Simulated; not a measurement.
Input:

Input:
```yaml
crystal:
  periodic: [false, false, false]
  atoms:
    - {symbol: Mg, position_ang: [-0.68723302, -0.39657879, -0.55185533]}
    - {symbol: C, position_ang: [0.82702117, 0.47724577, 0.66410668]}
    - {symbol: H, position_ang: [1.35091169, -0.29807269, 1.22862997]}
    - {symbol: H, position_ang: [0.38288599, 1.18534381, 1.36810077]}
    - {symbol: H, position_ang: [1.55087151, 1.00819971, 0.04089311]}
basis:
  gaussian:
    orbitals: def2-TZVP
hamiltonian:
  xc: {name: r2SCAN}
magnetization: {spin_polarized: true, initial_magnetization: 1}
relax: {f_tol: 0.003, max_steps: 100}
```

Problem. What final total energy does it print?

Solution. -239.90702 Eh (r2SCAN/def2-TZVP). The basis has 81 functions.
